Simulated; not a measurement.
Stepwise reaction of `C[O][InH2]` with methanol, as a gas-phase model of exchange steps in deposition or etching. ΔE in kJ/mol; ΔG adds harmonic PBE0-D4 terms to CCSD(T)/CBS, at 1 bar.

Isolated molecules relaxed with PBE0-D4/def2-TZVP; ΔE leaves out vibrations. CBS: MP2 limit from def2 TZ/QZ plus the TZ coupled-cluster correction, frozen cores. This one scheme is used for every species. Functionals use def2-TZVPP. B3LYP here is the variant with VWN-RPA as its local correlation; programs differ in this. def2 core potentials past Kr. For In outer-core shells are correlated without core-valence functions, which leaves a few kJ/mol of doubt a bond. One conformer a species, not always the lowest.

```
step                                             reaction  PBE-D4  B3LYP-D4  ωB97M-V  CCSD(T)/CBS  ΔG(400 K)
   1          `C[O][InH2]` + CH₃OH → `C[O][InH][O]C` + H₂    -4.3      -4.5      0.2        -11.4      -15.7
   2  `C[O][InH][O]C` + CH₃OH → `C[O][In]([O]C)[O]C` + H₂    14.1      14.7     21.9          9.5       10.9
```

(1) By hand: ΔE of the 2 steps together at CCSD(T)/CBS.

Results:

(1) (-11.4) + (9.5) = -1.9 kJ/mol, or -1.0 kJ/mol a step.

In ΔE each step is higher than the one before. ΔG lies between -15.7 and 10.9 kJ/mol a step. PBE-D4 differs from CCSD(T)/CBS by 4.6 to 7.1 kJ/mol a step. Isolated molecules leave out the surface, adducts and barriers. Largest T1 diagnostic: 0.017.

Wall-clock times of runs on species here: PBE0-D4/def2-TZVP vibrational analysis (5 runs), 0.15 s to 3.9 min each. They ran on 2 to 4 threads of various AMD EPYC and Arm Neoverse processors (where recorded), plus one NVIDIA H100 GPU for one of the runs. Some shared hosts and GPUs; development build.
